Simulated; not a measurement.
This triplet lies 0.08 eV below the relaxed singlet at the level B3LYP/cc-pVTZ // PBE0-D3(BJ)/def2-TZVP; other levels give the other order.

Species: C$_{3}$H$_{3}$Cl, SMILES `C=C[C]Cl` (triplet; the order of the spin states depends on the level; C–C–C–Cl torsion 0°) (charge 0, multiplicity 3).

Give a relaxed geometry from PBE0-D3(BJ)/def2-TZVP.

Several could match; the one computed here: the end point of this relaxation, one of several conformers (outside a Z-matrix the atoms follow the SMILES, hydrogens last).
Bonded distances (Å): C1–C2 1.373, C1–H5 1.083, C1–H6 1.082, C2–C3 1.372, C2–H7 1.088, C3–Cl4 1.658. Bond angles (°): C2–C1–H5 121.2, C2–C1–H6 120.6, H5–C1–H6 118.2, C1–C2–C3 125.9, C1–C2–H7 119.1, C3–C2–H7 115.0, C2–C3–Cl4 132.3.
